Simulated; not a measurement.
C₃H₃AgO⁻, that is Ag(CO)(vinyl) with one electron more. Total charge -1; doublet. Geometry r2SCAN-D4/def2-SVP, that of the neutral singlet; atoms count from 1.

Cartesian coordinates in Å:
```
Ag -0.2036 -1.1121 0.2678
C -0.8630 -2.6814 1.3339
O -1.2376 -3.5546 1.9543
C 0.4667 0.5019 -0.7958
C 0.3213 1.7928 -0.4393
H 0.9967 0.3328 -1.7479
H -0.1865 2.1014 0.4837
H 0.7059 2.6194 -1.0567
```

In the def2 sets Ag takes a core potential; there is no spin–orbit coupling. The highest occupied level of the charge -1 doublet lies above zero (up to 1.50 eV). By energy differences its removal costs 0.38 eV (vertical, to the charge 0 singlet, at PBE0-D4/def2-TZVPD); a positive level beside a positive removal energy at the same level points to self-interaction error.

(1) Estimate the Mulliken populations from the PBE0/def2-TZVPD orbitals of the program.

(2) Where does the spin sit?

(3) And the Mayer bond orders between bonded heavy atoms (over 0.3)?

Results:

(1) 
| atom | charge (e) | spin (α − β) | d electrons |
| --- | --- | --- | --- |
| Ag1 | -0.82 | 0.25 | 9.62 |
| C2 | 0.22 | 0.53 | – |
| O3 | -0.31 | 0.20 | – |
| C4 | -0.06 | -0.11 | – |
| C5 | -0.59 | 0.15 | – |
| H6 | 0.24 | -0.01 | – |
| H7 | 0.16 | 0.00 | – |
| H8 | 0.17 | -0.01 | – |
Mulliken values and Mayer orders depend strongly on the basis. With diffuse functions, as here, like atoms can get unlike values, and bond orders can come out too low or too high.

(2) Summed by element: Ag 0.25, C 0.56, O 0.20, H -0.02, of 1 unpaired in all. Largest on single atoms: C2 0.53, Ag1 0.25, O3 0.20.

(3) Ag1–C2 0.56 (2.01 Å); Ag1–C4 0.60 (2.05 Å); C2–O3 2.13 (1.13 Å); C4–C5 1.96 (1.35 Å).
